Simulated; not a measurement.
`C[O][W](=[NH])(=[NH])[O]C` + `[OH][SnH]([Cl])[Cl]` → `C[O][W](=[NH])(=[NH])[OH]` + `C[O][SnH]([Cl])[Cl]`  (redistribution)

Computed with an electronic-structure code on PBE0-D4/def2-TZVP structures; ΔE is electronic, products minus reactants. CBS: MP2 limit from def2 TZ/QZ plus the TZ coupled-cluster correction, frozen cores. Functionals use def2-TZVPP. def2 core potentials past Kr. For Sn, W outer-core shells are correlated without core-valence functions, which leaves a few kJ/mol of doubt a bond. One conformer a species, not always the lowest.

`C[O][W](=[NH])(=[NH])[O]C`:

```xyz
15

C     2.791    0.126    0.758
O     1.628    0.361    0.010
W    -0.077   -0.428   -0.114
N    -0.146   -1.758    1.027
N    -0.340   -0.969   -1.762
O    -1.421    0.820    0.313
C    -2.523    1.374   -0.354
H     3.159    1.078    1.153
H     2.598   -0.556    1.591
H     3.563   -0.306    0.115
H    -0.292   -2.701    1.347
H    -0.477   -1.624   -2.514
H    -2.487    1.163   -1.427
H    -3.450    0.964    0.060
H    -2.523    2.457   -0.203
```

`[OH][SnH]([Cl])[Cl]`:

Cartesian coordinates in Å:
```
O 0.976 0.989 0.765
Sn -0.444 -0.128 0.065
Cl 0.302 -2.315 0.030
Cl -0.806 0.454 -2.141
H 1.795 0.933 0.264
H -1.823 0.066 1.018
```

`C[O][W](=[NH])(=[NH])[OH]`:

```xyz
12

C     1.520   -0.726   -1.408
O     0.384    0.037   -1.094
W    -0.580    0.427    0.471
N    -2.261    0.007    0.213
N     0.140   -0.479    1.787
O    -0.468    2.279    0.911
H     1.226   -1.595   -2.003
H     2.032   -1.067   -0.503
H     2.208   -0.114   -1.998
H    -3.131   -0.486    0.327
H     0.149   -1.136    2.550
H    -1.219    2.853    0.747
```

`C[O][SnH]([Cl])[Cl]`:

Z-matrix (Å, degrees):
```
C
O 1 1.414
H 1 1.096 2 111.9
H 1 1.096 2 112.0 3 122.4
H 1 1.092 2 107.4 3 -118.8
Sn 2 1.935 1 120.8 3 -61.3
Cl 6 2.312 2 107.7 1 56.9
Cl 6 2.312 2 107.7 1 -57.1
H 6 1.688 2 109.9 1 179.9
```

```csv
species,CAM-B3LYP-D4 energy (Eh)
`C[O][W](=[NH])(=[NH])[O]C`,-408.15727
`[OH][SnH]([Cl])[Cl]`,-1211.29124
`C[O][W](=[NH])(=[NH])[OH]`,-368.86735
`C[O][SnH]([Cl])[Cl]`,-1250.57836
```

Problem. Work out ΔE.

Solution. ΔE = (-368.86735) + (-1250.57836) − (-408.15727) − (-1211.29124) = 0.00280 Eh = +1.8 kcal/mol. CCSD(T)/CBS gives +1.1 kcal/mol.

Largest T1 diagnostic among the species: 0.020.

Leaving LDA and LC-ωPBE aside and taking each functional with its dispersion term where it has one, the values, not all of them listed here, spread over 0.7 kcal/mol, from ωB97M-V to B2PLYP. At CCSD(T), def2-SVP lies +0.9 kcal/mol from the extrapolated value and def2-TZVPP +0.6 kcal/mol.

Wall-clock times of runs on species here (6 to 15 atoms): LC-wPBE/def2-TZVPP single point (3 runs), 3.2 to 3.7 s each on 2 to 4 threads, plus one NVIDIA H100 GPU for one of the runs; B3LYP-D4/def2-TZVPP single point (4 runs), 3 to 8.6 s each on 2 to 4 threads, plus one NVIDIA H100 GPU for one of the runs; B97M-V/def2-TZVPP single point (4 runs), 3.7 to 14 s each on 2 to 4 threads, plus one NVIDIA H100 GPU for one of the runs; PBE0-D4/def2-TZVP vibrational analysis (3 runs), 2.3 to 3.4 min each on 2 to 4 threads, plus one NVIDIA H100 GPU for one of the runs. They ran on Arm Neoverse V1 or Arm Neoverse V2 (where recorded). Some hosts and some GPUs were shared, and the program was a development build.
